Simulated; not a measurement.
Question: Isoelectronic series with 48 electrons, all held in the configuration [Kr] 4d10 4f2, which need not be the ground one along the series. All-electron calculation, scalar-relativistic Kohn-Sham, PBE, spin-polarised, spherical densities, finite nucleus; open shells are filled with parallel spins first (spin-orbit coupling, left out, can overturn this in heavy ions); Fermi nuclear charge, rms radius of each element as measured or else 0.836 A^(1/3) + 0.57 fm. Program: a radial shooting solver on a logarithmic mesh with Libxc functionals. Total energies (hartree) and mean radii <r> (bohr):

ion,E (hartree),4f up,4d down,4d up,4p down
Bk49+,-30444.1895,0.2754,0.2983,0.2981,0.2972
Es51+,-32013.7452,0.2668,0.2895,0.2893,0.2885
Lr55+,-35320.4446,0.2511,0.2733,0.2731,0.2723
Db57+,-37062.7699,0.2440,0.2659,0.2657,0.2648
Bh59+,-38867.7107,0.2372,0.2588,0.2586,0.2577
Mt61+,-40737.5056,0.2308,0.2521,0.2519,0.2509
Rg63+,-42676.2175,0.2248,0.2457,0.2455,0.2443

Estimate the row of Md53+.

Answer: E (hartree) -33638.4723; 4f up 0.2587; 4d down 0.2812; 4d up 0.2810; 4p down 0.2802.

Time and hardware: 8 timed runs behind this took 0.2 to 0.22 s of wall time each (median 0.2 s), on one thread (processor not recorded).
